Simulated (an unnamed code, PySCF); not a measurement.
Reaction (SMILES): FC(F)(F)C(Cl)Cl -> F atom + F[C](F)C(Cl)Cl (the C-F bond at the site shown breaks; other sites are not compared here)
Geometries: B3LYP-D3(BJ)/def2-TZVP minima from the unnamed code, one conformer each, not searched for the lowest.

Wanted: bond dissociation energy (enthalpy at 298 K, with B3LYP-D3(BJ) rigid-rotor harmonic-oscillator terms from PySCF), in eV. Valence correlation only, unless marked. UHF or UKS for open shells. Spin-orbit coupling is left out. No relativistic terms. CBS marks a two-point X^-3 extrapolation of the correlation energy; Hartree-Fock from the larger set. The bracket is a focal-point correction in the basis named.

| level | program | bond dissociation energy (eV) |
|---|---|---|
| revPBE-D3(BJ)/def2-TZVPD | unnamed code + dftd3 | 5.04 |
| PBE0/STO-3G | unnamed code | 4.36 |
| PBE0-D3(BJ)/def2-TZVPD | unnamed code + dftd3 | 5.19 |
| PBE0/def2-TZVPD | unnamed code | 5.17 |
| r2SCANh-D4/def2-TZVPD | unnamed code + dftd4 | 5.13 |
| CCSD/6-31G* | unnamed code | [?] |
| CCSD/cc-pV(D+d)Z | unnamed code | 4.98 |
| RI-MP2/CBS(cc-pV(T+d)Z,cc-pV(Q+d)Z)+[CCSD(T)-MP2]/cc-pV(T+d)Z | unnamed code | [?] |

### Question
Some entries are withheld; supply them.

### Answer

- CCSD/6-31G*, bond dissociation energy (eV): 5.22
- RI-MP2/CBS(cc-pV(T+d)Z,cc-pV(Q+d)Z)+[CCSD(T)-MP2]/cc-pV(T+d)Z, bond dissociation energy (eV): 5.47
